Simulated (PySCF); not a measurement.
How methods differ on the ionisation energy of Lr⁶¹⁺

Lr⁶¹⁺ [Kr] 4d6 (5D) → Lr⁶²⁺ [Kr] 4d5 (6S), as a difference of total energies. Calculation: PySCF 2.14, in an even-tempered Gaussian basis (18 s from 9.8 bohr⁻², ratio 2.5; 14 p from 13 bohr⁻², ratio 2.5; 8 d from 13 bohr⁻², ratio 2.5; 4 f from 56 bohr⁻², ratio 2.7; 3 g from 84 bohr⁻², ratio 2.7); scalar relativity by spin-free X2C-1e. The calculations carry no spin-orbit coupling.

| method | ionisation energy (eV) |
| --- | --- |
| UHF | 4113.4 |
| MN15 | 4122.2 |
| M06 | 4117.2 |

Spin-orbit coupling is strong in these open shells (close to jj coupling). The scalar numbers leave it out and a first-order estimate fails, so it can dominate the gap to the real levels.

Breit and QED terms and the two-electron picture change are absent.

For comparison: 4082 ± 12 eV (theoretical estimate listed by NIST; NIST Atomic Spectra Database, ionization energies).
